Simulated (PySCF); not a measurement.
Lowest triplet excitation (TDA) (eV) of eight silicon and germanium compounds: TDDFT-PBE beside TDDFT-CAM-B3LYP, computed with PySCF for isolated molecules in the bases named; differences from unrounded values. The eight are the first of their class met in an unordered collection, after screening for sound electronic states; none was chosen by its value. Each molecule has one DFT geometry for both levels.

| molecule | basis | TDDFT-CAM-B3LYP | TDDFT-PBE | difference |
|---|---|---|---|---|
| C2H8GeSe, SMILES CC[Se][GeH3] | def2-SVPD | 4.34 | [?] | [?] |
| CH11NSi3, SMILES C[SiH2]N[SiH2][SiH3] | def2-SVPD | 5.35 | 4.63 | -0.72 |
| [(E)-2-silylethenyl]silane (C2H8Si2), SMILES [SiH3]/C=C/[SiH3] | def2-SVPD | 4.04 | [?] | [?] |
| Si(F)(Br)(OH)2 (BrFH2O2Si), SMILES O[Si](O)(F)Br | def2-SVPD | 6.88 | 6.07 | -0.80 |
| C3H5ClOSi, SMILES C1OC=C[Si@H]1Cl | def2-SVPD | 4.02 | 3.99 | -0.03 |
| chloro(chlorosilyloxy)silane (Cl2H4OSi2), SMILES Cl[SiH2]O[SiH2]Cl | def2-SVPD | 7.33 | [?] | [?] |
| C2H5ClSi2, SMILES C#C[Si@@H]([SiH3])Cl | def2-SVPD | 4.76 | 4.60 | -0.17 |
| Si(F)(OH)2(SeH) (FH₃O₂SeSi), SMILES O[Si](O)(F)[SeH] | def2-SVPD | 5.04 | 4.86 | -0.17 |

Problem. Complete the blanks. (Estimate from the structure and the level; the computed values follow.)

Solution. 
- chloro(chlorosilyloxy)silane (Cl2H4OSi2), SMILES Cl[SiH2]O[SiH2]Cl, TDDFT-PBE: 6.46
- chloro(chlorosilyloxy)silane (Cl2H4OSi2), SMILES Cl[SiH2]O[SiH2]Cl, difference: -0.87
- C2H8GeSe, SMILES CC[Se][GeH3], TDDFT-PBE: 3.96
- C2H8GeSe, SMILES CC[Se][GeH3], difference: -0.38
- [(E)-2-silylethenyl]silane (C2H8Si2), SMILES [SiH3]/C=C/[SiH3], TDDFT-PBE: 4.09
- [(E)-2-silylethenyl]silane (C2H8Si2), SMILES [SiH3]/C=C/[SiH3], difference: 0.06

TDDFT-PBE lies below TDDFT-CAM-B3LYP in 7 and above it in 1 of the eight; the mean signed difference is -0.39 and the largest -0.87 eV.
